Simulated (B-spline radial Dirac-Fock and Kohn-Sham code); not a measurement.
**Auger decay of the N5 hole in Cf³⁺**

System: californium as Cf³⁺, 1s2 2s2 2p6 3s2 3p6 3d10 4s2 4p6 4d10 4f14 5s2 5p6 5d10 5f9 6s2 6p6, inside a Watson sphere of charge -3 and radius 2.2 Å (a model of the Madelung potential; inside it an electron's potential energy is raised by 19.6 eV).

Input of the calculation (task.json; shells as n, l, electrons):

```json
{"items": [{
  "Z": 98,
  "q": 3,
  "cfg": [[1, 0, 2], [2, 0, 2], [2, 1, 6], [3, 0, 2], [3, 1, 6], [3, 2, 10], [4, 0, 2], [4, 1, 6], [4, 2, 10], [4, 3, 14], [5, 0, 2], [5, 1, 6], [5, 2, 10], [5, 3, 9], [6, 0, 2], [6, 1, 6]],
  "A": 251,
  "rrms": 5.8435,
  "watson": [-3, 2.2],
  "do": ["binding", "quiet", "decay"],
  "holes": ["K", "L1", "L2", "L3", "M1", "M2", "M3", "M4", "M5", "N1", "N2", "N3", "N4", "N5", "N6", "N7"]
}]}
```

Launch: `python xray_run.py task.json out`

Calculated with a radial atomic solver, using independent-particle rates on relativistic LDA orbitals of the hole state (multipoles up to L = 3, Coulomb Auger matrix elements, transition energies from Dirac-Fock). Kinetic energies are configuration averages from the vacuum level; the two-hole energies are estimated from single-hole states.

| transition | kinetic energy (eV) | width (meV) | share (%) |
| --- | --- | --- | --- |
| N5-N6O2 | 12.30 | 56.2 | 0.8 |
| N5-N7O2 | 27.88 | 986 | 14.8 |
| N5-N6O3 | 97.50 | 110 | 1.7 |
| N5-N7O3 | 113.5 | 841 | 12.6 |
| N5-N6O4 | 217.8 | 55.6 | 0.8 |
| N5-O1O3 | 219.0 | 22.4 | 0.3 |
| N5-N6O5 | 230.6 | 751 | 11.3 |
| N5-N7O4 | 233.3 | 833 | 12.5 |
| N5-N7O5 | 246.6 | 1460 | 21.8 |
| N5-O2O3 | 296.5 | 25.1 | 0.4 |
| N5-N7P1 | 323.0 | 175 | 2.6 |
| N5-O1O5 | 349.1 | 95.1 | 1.4 |
| N5-N7P2 | 350.2 | 155 | 2.3 |
| N5-N7P3 | 366.0 | 124 | 1.9 |
| N5-N7O6 | 376.3 | 48.3 | 0.7 |
| N5-N7O7 | 378.3 | 84.8 | 1.3 |
| N5-O2O5 | 428.0 | 88.6 | 1.3 |
| N5-O1O7 | 479.3 | 23.1 | 0.3 |
| N5-O3O5 | 513.4 | 115 | 1.7 |
| N5-O4O5 | 630.7 | 117 | 1.8 |
| N5-O5O5 | 643.7 | 130 | 1.9 |
| N5-O5O6 | 771.9 | 63.8 | 1.0 |
| N5-O5O7 | 774.3 | 76.7 | 1.1 |

Coster-Kronig rates are the weakest part of this model and often come out 1.5 to 2.5 times too large. The listed channels hold 96 % of the non-radiative rate. Summed by principal shells, of 6.68 eV in all: NNO 78.5 %, NOO 13.1 %, NNP 7.4 %, NOP 1.0 %.
